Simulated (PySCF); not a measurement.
**Correlation energy of Rn³⁺ (radon, charge +3)**

[Xe] 4f14 5d10 6s2 6p3, high-spin 4S determinant. Computed with PySCF 2.14 in def2-TZVPPD with the def2 core potential (60 electrons), with scalar relativity through the core potential. Frozen: nothing; 23 electrons correlated.

| level | correlation energy (mhartree) |
| --- | --- |
| CCSD | -506.78 |
| (T) | -7.47 |
| CCSD(T) | -514.25 |

Diagnostics: T1 = 0.0023, D1 = 0.0083, largest double amplitude 0.030.

Spin-orbit coupling is strong in this species (close to jj coupling), so the high-spin LS determinant is a model state, not a physical level.

Cost of the coupled-cluster step: of the order of 30 core-seconds, for 23 correlated electrons.

Iterations:

```
CC2 = 0
CCSD nocc = (np.int64(13), np.int64(10)), nmo = (59, 59)
frozen orbitals [[], []]
max_cycle = 100
direct = 0
conv_tol = 1e-08
conv_tol_normt = 1e-06
diis_space = 8
diis_start_cycle = 0
Init t2, MP2 energy = -0.554137278436387
Init E_corr(UCCSD) = -0.55413727846828
cycle = 1  E_corr(UCCSD) = -0.495530746637521  dE = 0.0586065318  norm(t1,t2) = 0.0467974
cycle = 2  E_corr(UCCSD) = -0.50794349903831  dE = -0.0124127524  norm(t1,t2) = 0.00898951
cycle = 3  E_corr(UCCSD) = -0.506550150432861  dE = 0.00139334861  norm(t1,t2) = 0.00176215
cycle = 4  E_corr(UCCSD) = -0.506787490178212  dE = -0.000237339745  norm(t1,t2) = 0.000453508
cycle = 5  E_corr(UCCSD) = -0.506787176033907  dE = 3.14144305e-07  norm(t1,t2) = 4.38773e-05
cycle = 6  E_corr(UCCSD) = -0.506784463588191  dE = 2.71244572e-06  norm(t1,t2) = 7.33883e-06
cycle = 7  E_corr(UCCSD) = -0.506784601711666  dE = -1.38123475e-07  norm(t1,t2) = 1.10927e-06
cycle = 8  E_corr(UCCSD) = -0.506784627261752  dE = -2.55500862e-08  norm(t1,t2) = 1.35414e-07
cycle = 9  E_corr(UCCSD) = -0.50678462511572  dE = 2.14603213e-09  norm(t1,t2) = 3.14611e-08
UCCSD converged
E(UCCSD) = -285.9500025448592  E_corr = -0.5067846251157196
UCCSD(T) correction = -0.0074739297125325
```

The basis has no tight functions for the innermost shells, so their pair energies are far from complete.

This basis was not built for core-valence correlation, so the inner-shell part is incomplete.

Spin-orbit coupling is strong in this species, so the high-spin LS determinant is a model state.
